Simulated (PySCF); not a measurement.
# Solvent effects on NMR parameters

Cartesian coordinates in Å; atom numbers follow the order of the lines, from 1:
```xyz
19

C    -1.9207   -1.5898   -0.1081
C    -0.7857   -0.6624    0.2678
C    -1.0529    0.7957   -0.1142
Si    0.4428    1.8539    0.3155
C     1.8577    0.7606   -0.3514
F     1.8647    0.8811   -1.7340
C     1.6011   -0.7097   -0.0278
F     1.7949   -0.8488    1.3307
O     0.3716   -1.1817   -0.3945
H    -1.6861   -2.6217    0.1896
H    -2.0777   -1.5720   -1.1973
H    -2.8520   -1.2798    0.3871
H    -0.6143   -0.7294    1.3578
H    -1.9652    1.1542    0.3881
H    -1.2292    0.8546   -1.2022
H     0.5712    2.0416    1.7918
H     0.4570    3.1775   -0.3709
H     2.8561    1.0281    0.0329
H     2.3353   -1.3443   -0.5522
```

GIAO PBE0/pcSseg-1 in PySCF 2.14.0 with density-fitted response routines on one PBE0-D3(BJ)/def2-SVP conformer, non-relativistic, equivalent nuclei averaged. Solvents enter as an IEF-PCM continuum (tetrahydrofuran with ε = 7.4, methanol with ε = 32.6) around the gas-phase geometry. Shifts are referred to TMS, CFCl3 computed in the same medium.

Gas phase, δ in ppm: C7 108.8, C5 79.6, C2 64.5, C1 27.5, C3 12.8, Si4 -48.9, F8 -163.1, F6 -251.2, H19 5.83, H16 4.32, H18 4.26, H17 4.23, H13 4.06, H10/H11/H12 1.33. Dipole moment 1.54 D.

(1) How does each δ change in the continuum?

(2) Which of the listed nuclei move most (in ppm), and what does the model miss? (N and O are left out, as their reference compounds move with the solvent too.)

## Answers

(1) 
```csv
atoms,environment,"Δδ, tetrahydrofuran","Δδ, methanol"
C7,sp3 CH bonded to F and O,+1.0,+1.2
C5,sp3 CH bonded to F and Si,+1.4,+1.7
C2,sp3 CH bonded to O,+1.4,+1.7
C1,methyl carbon,+0.2,+0.3
C3,sp3 CH2 bonded to Si,+0.6,+0.7
Si4,"silicon bonded to 2 C, 2 H, in a 6-membered ring",+0.5,+0.6
F8,fluorine on an sp3 carbon,-1.4,-1.6
F6,fluorine on an sp3 carbon,-2.9,-3.5
H19,hydrogen on an sp3 CH bonded to F and O,+0.13,+0.15
H16,"hydrogen on a silicon bonded to 2 C, in a 6-membered ring",-0.04,-0.04
H18,hydrogen on an sp3 CH bonded to F and Si,+0.27,+0.33
H17,"hydrogen on a silicon bonded to 2 C, in a 6-membered ring",-0.04,-0.05
H13,hydrogen on an sp3 CH bonded to O,+0.05,+0.06
H10/H11/H12,hydrogen on a methyl carbon,+0.02,+0.03
```

Changes are relative to the gas phase. The dipole moment becomes 1.90 D in tetrahydrofuran, 1.98 D in methanol.

(2) F6 (fluorine on an sp3 carbon, -3.5 ppm) in methanol. A continuum only polarises the solute; specific hydrogen bonds, the anisotropy of aromatic solvents and changes of geometry or conformer are outside it.

Time and hardware: 3 timed runs behind this (PBE0/pcSseg-1 NMR shielding; inputs of 19 atoms) needed 72 to 88 s of wall time each, on one thread of Arm Neoverse N1. The hosts were shared with other jobs, which can slow a run.
